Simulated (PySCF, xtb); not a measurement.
C₂H₈BNO, SMILES O(BNC)C.

GFN2-xTB (xtb 6.7.1) at its own geometry gives an orbital gap of 6.47 eV and a dipole moment of 2.76 D.

Geometry optimised at PBE-D3(BJ)/def2-SVP. The structure was generated by enumeration, and PubChem lists no compound with its InChIKey, so it may never have been made. The values are those of a single conformer.

**Question.** What does M06-2X/def2-TZVP run with PySCF give? (The exact figures need the calculation; the answer reports its results.)

**Answer.** gap 10.06 eV (levels -8.59 and 1.47 eV), dipole 2.53 D.
